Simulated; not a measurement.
F$_{3}$In, triplet, at a GFN2-xTB geometry (such geometries of metal compounds can be far from the true shape) (a higher spin typed on purpose: for a closed-shell molecule this is an excited state) (all electrons, no relativity).

Input for the program:
Input:
```yaml
crystal:
  periodic: [false, false, false]
  atoms:
    - {symbol: In, position_ang: [-0.00000000, -0.00000000, -0.00000000]}
    - {symbol: F, position_ang: [-1.99079778, -1.21099599, 0.03539377]}
    - {symbol: F, position_ang: [0.01794243, 2.18957193, -0.79780488]}
    - {symbol: F, position_ang: [1.97285535, -0.97857595, 0.76241111]}
basis:
  gaussian:
    orbitals: STO-3G
hamiltonian:
  xc: pbe
magnetization: {spin_polarized: true, initial_magnetization: 2}
```

Question: What does this run give for the <S^2>, number of basis functions, total energy?

Answer: 
| Quantity | Value |
|---|---|
| <S^2> | 2.005 |
| number of basis functions | 42 |
| total energy | -5978.9743 Eh |

Question: Roughly what does it cost on one core?

Answer: about 30 core-seconds (a rough figure).
